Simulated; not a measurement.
A structure relaxed at r2SCAN-D4/def2-SVP, charge -1, doublet:

Cartesian coordinates in Å:
```
Br 0.293 3.652 0.468
Br 0.395 2.088 -3.018
C -0.979 0.317 2.002
C -0.661 -0.261 3.359
C -2.316 0.596 1.642
C -2.661 1.126 0.389
C -4.097 1.429 0.048
C 2.787 -0.078 -0.854
C 4.279 0.085 -0.720
C 2.235 -1.272 -1.341
C 0.843 -1.453 -1.496
C 0.298 -2.760 -2.018
O 0.019 0.524 1.244
O -1.814 1.403 -0.526
O 2.094 0.940 -0.512
O -0.024 -0.567 -1.221
Ti 0.163 1.356 -0.601
H -1.560 -0.505 3.942
H -0.043 -1.165 3.234
H -0.050 0.464 3.923
H -3.110 0.391 2.364
H -4.792 1.172 0.860
H -4.380 0.881 -0.866
H -4.187 2.502 -0.187
H 4.834 -0.815 -1.019
H 4.599 0.938 -1.341
H 4.527 0.343 0.323
H 2.906 -2.091 -1.610
H 1.076 -3.526 -2.148
H -0.196 -2.580 -2.988
H -0.479 -3.132 -1.331
```

Question: Give its formula, name or SMILES and point group.

Answer: cis-[TiBr2(acac)2]- (C₁₀H₁₄Br₂O₄Ti⁻). Point group C2 (tolerance 0.1 Å).

Question: Summarise the bond lengths by kind (pairs closer than 1.2 times the sum of covalent radii, bridged metal pairs left out).

Answer: 8 × C–C 1.40 to 1.51 Å; 4 × O–Ti 1.98 to 2.03 Å; 4 × C–O 1.27 to 1.28 Å; 2 × Br–Ti 2.54 Å; 14 × C–H 1.09 to 1.10 Å. The metal has 6 neighbours: Br 2.54 Å, Br 2.54 Å, O 2.03 Å, O 1.98 Å, O 1.98 Å, O 2.03 Å.

The highest occupied level of the charge -1 doublet lies above zero (up to 0.12 eV). The electron is either unbound and held by the finite basis, or the level is raised by self-interaction error. Another isomer (doublet) lies 0.24 eV lower at PBE0-D4/def2-TZVP; other spin states weren't run for this one.

The r2SCAN-D4/def2-SVP relaxation behind this (31 atoms in its input) needed 56 s of wall time on one NVIDIA H100 GPU, with 4 threads of AMD EPYC 7R13. The command was `dft run in.yaml --threads 4 --pin off --events-out ev --progress --plain --max-ram 46080MiB --backend cuda --devices 0, --max-vram 37GiB`. The host and GPU were shared, so the time is rough. The program was a development build.
